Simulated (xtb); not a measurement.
C3H6GeO, SMILES C#CC[O][GeH3]. All values are semi-empirical tight-binding results from xtb (GFN2-xTB unless named), good for trends rather than for accurate numbers. Geometry: GFN2-xTB. This is a generated structure with no PubChem entry under its InChIKey; it may be hypothetical. The values are those of a single conformer.

For metal compounds this method's bond lengths and energies can be far off.

```yaml
point_group_as_xtb_finds_it: Cs
orbital_gap: 6.34 eV
zero_point_energy: 44.3 kcal/mol
G − E(el) at 298.15 K (modified RRHO): 24.1 kcal/mol
```
